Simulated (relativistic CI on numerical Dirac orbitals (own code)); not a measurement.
**Forbidden transitions in Md21+**

Method of calculation: Dirac-Coulomb-Breit CI, separate exchange-only KLI orbitals for each configuration, QED by a radiative potential, unscaled Slater integrals (own radial code, finite nucleus).

Configuration list (outside the closed core [Xe] 4f14): 5d10 6s2, 5d10 6s 5f, 5d10 6s 6p, 5d10 6s 6d, 5d9 6s2 5f, 5d10 5f 6d, 5d10 6s 6f, 5d10 5f 5g, 5d10 6p 6d, 5d10 5f2, 5d9 5f3, 5d10 6p2, 5d9 5f 6p2, 5d10 5f 6p, 5d9 5f2 6p. Double excitations out of closed p, d and f shells are left out; levels of such configurations are missing from the list, as are those of other unlisted configurations, and high levels can miss mixing partners.

```
λ vac (nm)                  Lower                   Upper  Type   A (s⁻¹)  E lower (cm⁻¹)  E upper (cm⁻¹)
    7.8450   5d10 6s 5f 3F°_4 [4]  5d9 6s2 5f 1F°_3 [103]    E2  1.01e+07          123447         1398151
    7.9059   5d10 6s 5f 1F°_3 [5]  5d9 6s2 5f 1F°_3 [103]    E2  7.05e+06          133266         1398151
    7.9429   5d10 6s 5f 3F°_4 [4]   5d9 6s2 5f 1H°_5 [92]    E2  5.78e+06          123447         1382427
    7.9803   5d10 6s 5f 3F°_3 [3]   5d9 6s2 5f 1D°_2 [81]    E2  7.99e+06           99302         1352385
    7.9997   5d10 6s 5f 3F°_2 [2]   5d9 6s2 5f 3H°_4 [80]    E2  9.20e+06           94591         1344635
    8.0054   5d10 6s 5f 1F°_3 [5]   5d9 6s2 5f 1H°_5 [92]    E2  1.06e+07          133266         1382427
    8.0300   5d10 6s 5f 3F°_3 [3]   5d9 6s2 5f 3H°_4 [80]    E2  6.71e+06           99302         1344635
    8.3013     5d10 5f2 3H_6 [13]     5d9 5f3 3K°_8 [195]    M2  3.05e+03          268261         1472889
    8.3766     5d10 5f2 3H_6 [13]     5d9 5f3 3K°_8 [180]    M2  3.84e+02          268261         1462056
    8.4355     5d10 5f2 3H_6 [13]     5d9 5f3 3K°_8 [164]    M2  6.35e+02          268261         1453725
    8.4745     5d10 5f2 1I_6 [18]     5d9 5f3 3K°_8 [195]    M2  4.78e+02          292879         1472889
    8.5119      5d10 5f2 3H_5 [9]     5d9 5f3 5L°_8 [126]    E3  1.77e+01          249019         1423841
    8.5152     5d10 5f2 3H_6 [13]     5d9 5f3 5I°_8 [148]    M2  1.13e+03          268261         1442633
    8.5530     5d10 5f2 1I_6 [18]     5d9 5f3 3K°_8 [180]    E3  2.44e+01          292879         1462056
    8.5530     5d10 5f2 1I_6 [18]     5d9 5f3 3K°_8 [180]    M2  2.72e+02          292879         1462056
    8.5876     5d10 5f2 3H_6 [13]     5d9 5f3 5L°_9 [140]    E3  1.58e+01          268261         1432727
    8.6028     5d10 5f2 1I_6 [18]     5d9 5f3 3M°_9 [167]    E3  1.82e+01          292879         1455290
    8.6144     5d10 5f2 1I_6 [18]     5d9 5f3 3K°_8 [164]    M2  2.45e+01          292879         1453725
    8.6537     5d10 5f2 3H_6 [13]     5d9 5f3 5L°_8 [126]    M2  1.43e+01          268261         1423841
    8.6975     5d10 5f2 1I_6 [18]     5d9 5f3 5I°_8 [148]    M2  4.64e+02          292879         1442633
    9.0133     5d10 5f2 1I_6 [18]  5d10 5f 5g 3K°_8 [109]    M2  1.53e+04          292879         1402348
    23.769   5d10 6s 5f 3F°_4 [4]   5d10 6s 6p 3P°_2 [25]    E2  2.83e+05          123447          544156
    34.894  5d10 6s 6p 3P°_1 [12]   5d10 6s 6p 3P°_2 [25]    M1  2.13e+05          257572          544156
    35.972  5d10 5f 6d 3H°_6 [59]     5d9 5f3 3K°_8 [180]    E2  6.02e+01         1184063         1462056
    37.083  5d10 5f 6d 3H°_6 [59]     5d9 5f3 3K°_8 [164]    E2  3.64e+02         1184063         1453725
    38.674  5d10 5f 6d 3H°_6 [59]     5d9 5f3 5I°_8 [148]    E2  7.18e+02         1184063         1442633
    45.812  5d10 5f 6d 3H°_6 [59]  5d10 5f 5g 3K°_8 [109]    E2  1.61e+04         1184063         1402348
    68.947   5d10 6s 5f 3F°_2 [2]    5d10 6s 6p 3P°_0 [8]    E2  1.97e+03           94591          239629
    228.00      5d10 5f2 3H_5 [9]      5d10 5f2 1I_6 [18]    M1  3.85e+02          249019          292879
    258.57   5d10 6s 5f 3F°_2 [2]    5d10 6s 5f 1F°_3 [5]    M1  3.33e+02           94591          133266
    274.62    5d9 5f3 5I°_7 [128]     5d9 5f3 3K°_8 [180]    M1  1.89e+02         1425642         1462056
    294.43   5d10 6s 5f 3F°_3 [3]    5d10 6s 5f 1F°_3 [5]    M1  1.53e+01           99302          133266
    317.97    5d9 5f3 5L°_8 [126]     5d9 5f3 3M°_9 [167]    M1  3.61e+02         1423841         1455290
    375.07    5d9 5f3 5L°_9 [140]     5d9 5f3 5K°_9 [174]    M1  5.58e+01         1432727         1459389
    378.53      5d10 5f2 3H_4 [6]       5d10 5f2 3H_5 [9]    M1  4.08e+02          222601          249019
    381.20    5d9 5f3 5L°_9 [140]    5d9 5f3 5L°_10 [173]    M1  1.34e+02         1432727         1458960
    406.19     5d10 5f2 3H_6 [13]      5d10 5f2 1I_6 [18]    M1  7.63e+01          268261          292879
    414.16   5d10 6s 5f 3F°_3 [3]    5d10 6s 5f 3F°_4 [4]    M1  2.20e+02           99302          123447
    443.20    5d9 5f3 5L°_9 [140]     5d9 5f3 3M°_9 [167]    M1  6.27e+01         1432727         1455290
    460.62    5d9 5f3 5H°_7 [139]     5d9 5f3 3K°_8 [164]    M1  7.02e+01         1432015         1453725
    483.49   5d9 5f3 5L°_10 [144]    5d9 5f3 5L°_10 [173]    M1  1.33e+02         1438277         1458960
    519.72      5d10 5f2 3H_5 [9]      5d10 5f2 3H_6 [13]    M1  1.27e+02          249019          268261
    588.56    5d9 5f3 5I°_7 [128]     5d9 5f3 5I°_8 [148]    M1  1.33e+02         1425642         1442633
    596.78    5d9 5f3 5I°_8 [148]     5d9 5f3 5K°_9 [174]    M1  6.58e+01         1442633         1459389
    725.47    5d9 5f3 3L°_7 [117]     5d9 5f3 5L°_8 [126]    M1  1.08e+02         1410057         1423841
```

Terms are leading LS components. Brackets give the number of a level in order of energy, since labels repeat. The list gives strong lines, with weight on those to low levels, among the lowest 200 of 1417 levels, so that lines to higher ones, which can be the strongest, are missing. Levels whose partners in the same complex of configurations lie outside the list can be far off, and so can their lines. Rates are taken at the computed energies, electric ones in the length gauge.

At this charge transitions that keep the count of f electrons are usually good to a few per cent. Terms inside the open d or f shell come out 10 to 20 % too wide with unscaled integrals. Levels that differ in their count of f electrons can be misplaced by several ten thousand cm⁻¹, since the correlation energy of f electrons is missing or only estimated; rates across such gaps can be off by orders of magnitude.

LS names give the leading component of a level, which can be under half, so a name can repeat, a term be missing and a line seem to break the LS rules.

The calculation behind this took 2.3 s on one thread of Intel Xeon Platinum 8375C (Ice Lake). The host was shared with other jobs.
